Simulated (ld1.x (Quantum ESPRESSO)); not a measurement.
Logarithmic derivatives: Ac, ultrasoft

```
Element                 : actinium
Generator               : ld1.x (Quantum ESPRESSO) 7.5
Type                    : ultrasoft
Functional              : PBE
Relativity              : fully relativistic
Frozen core             : [Xe] 4f14 5d10 6s2
Valence charge          : 9
Reference configuration : 5f0 6p6 6d1 7s0 7p0 (charge +2)
Partial waves           : 7s (bound, empty): rcut 3.20, rcutus 3.45 bohr; 7s channel at 1.25 Ry: rcut 3.20, rcutus 3.45 bohr; 6p (bound): rcut 2.45, rcutus 2.75 bohr; 7p (bound, empty): rcut 2.45, rcutus 2.75 bohr; 6d (bound): rcut 3.95, rcutus 4.25 bohr; 6d channel at 0.65 Ry: rcut 3.95, rcutus 4.25 bohr; 5f (bound, empty): rcut 1.65, rcutus 2.25 bohr; 5f channel at -0.1 Ry: rcut 1.65, rcutus 2.25 bohr
Local potential         : all-electron potential smoothed inside 2.25 bohr (lloc = -1)
Core correction         : a·sin(br)/r model core inside 1.20 bohr
Augmentation charge     : PSQ, radius 1.50 bohr
```

Open shells are filled in proportion to 2j + 1 (rel_dist='average').

The phase is arctan(r·u′/u) with u = r·R(r), unwrapped; energies in Ry, scanned from -4 to 5 Ry. A pole is an energy at which the radial function vanishes at the test radius. The pseudo phase is shifted by a multiple of π to meet the all-electron one at the reference energy, and phase errors are pseudo minus all-electron; the curves can meet again beyond the range given. Levels narrower than the energy grid can be missing from the lists of poles. n/a: not evaluated, since a narrow level or a reset projector energy made the automatic matching unsafe.

For each channel, where are the poles, and over which energies does the pseudopotential scatter like the atom?

```json
{"channel": "s", "radius (bohr)": "4.62", "reference energy (Ry)": "-1.02", "poles, all-electron": "-0.60, 2.33", "poles, pseudo": "-0.61, 2.30", "unbroken range about the reference energy with phases within 0.05 rad": "-3.9 to 0.5", "phase error 1 Ry above the reference energy (rad)": "-0.006"}
{"channel": "p1/2", "radius (bohr)": "4.62", "reference energy (Ry)": "-0.77", "poles, all-electron": "-0.09, 2.99", "poles, pseudo": "-0.09, 3.08", "unbroken range about the reference energy with phases within 0.05 rad": "n/a", "phase error 1 Ry above the reference energy (rad)": "n/a"}
{"channel": "p3/2", "radius (bohr)": "4.62", "reference energy (Ry)": "-0.69", "poles, all-electron": "-2.24, 0.22, 3.48", "poles, pseudo": "-2.24, 0.22, 3.61", "unbroken range about the reference energy with phases within 0.05 rad": "below 1.5", "phase error 1 Ry above the reference energy (rad)": "+0.000"}
{"channel": "d3/2", "radius (bohr)": "4.62", "reference energy (Ry)": "-1.00", "poles, all-electron": "-0.87, 1.34, 4.84", "poles, pseudo": "-0.87, 1.29, 3.29", "unbroken range about the reference energy with phases within 0.05 rad": "below 1.8", "phase error 1 Ry above the reference energy (rad)": "-0.037"}
{"channel": "d5/2", "radius (bohr)": "4.62", "reference energy (Ry)": "-0.96", "poles, all-electron": "-0.81, 1.43, 4.97", "poles, pseudo": "-0.81, 1.36, 3.26", "unbroken range about the reference energy with phases within 0.05 rad": "below 1.8", "phase error 1 Ry above the reference energy (rad)": "-0.030"}
{"channel": "f5/2", "radius (bohr)": "4.62", "reference energy (Ry)": "-0.90", "poles, all-electron": "-0.88, 0.75, 3.38", "poles, pseudo": "-0.88, 0.75, 3.41", "unbroken range about the reference energy with phases within 0.05 rad": "below 4.7", "phase error 1 Ry above the reference energy (rad)": "+0.000"}
{"channel": "f7/2", "radius (bohr)": "4.62", "reference energy (Ry)": "-0.87", "poles, all-electron": "-0.84, 0.78, 3.42", "poles, pseudo": "-0.84, 0.78, 3.45", "unbroken range about the reference energy with phases within 0.05 rad": "below 4.8", "phase error 1 Ry above the reference energy (rad)": "+0.000"}
```

A Bessel basis up to 400 Ry misses an occupied level by 0.03 Ry, so cutoffs and ghosts were not judged. Its overlap operator is not positive definite in a basis up to 400 Ry (lowest eigenvalue s -0.04), so the file is unfit for use: the generalised eigenproblem breaks down once the basis is large enough, and its test numbers describe a broken file.

Phases in the d3/2 channel:

```
E (Ry)  all-electron  pseudo
 -4.00         1.449   1.449
 -3.76         1.444   1.444
 -3.52         1.439   1.438
 -3.28         1.432   1.432
 -3.04         1.425   1.424
 -2.80         1.416   1.415
 -2.56         1.405   1.404
 -2.32         1.391   1.390
 -2.08         1.373   1.372
 -1.84         1.347   1.345
 -1.60         1.304   1.302
 -1.36         1.206   1.202
 -1.12         0.469   0.460
 -0.88        -1.559  -1.560
 -0.64        -1.742  -1.746
 -0.40        -1.871  -1.879
 -0.16        -2.101  -2.118
  0.08        -2.908  -2.957
  0.32        -4.126  -4.135
  0.56        -4.463  -4.463
  0.80        -4.588  -4.588
  1.04        -4.655  -4.658
  1.28        -4.702  -4.709
  1.52        -4.740  -4.757
  1.76        -4.777  -4.816
  2.00        -4.818  -4.931
  2.24        -4.874  -5.599
  2.48        -4.973  -7.529
  2.72        -5.231  -7.733
  2.96        -6.440  -7.802
  3.20        -7.421  -7.841
  3.44        -7.633  -7.872
  3.68        -7.718  -7.899
  3.92        -7.765  -7.929
  4.16        -7.796  -7.968
  4.40        -7.820  -8.026
  4.64        -7.839  -8.145
  4.88        -7.856  -8.557
```

The calculation behind this took 2.6 s on one thread (processor not recorded).
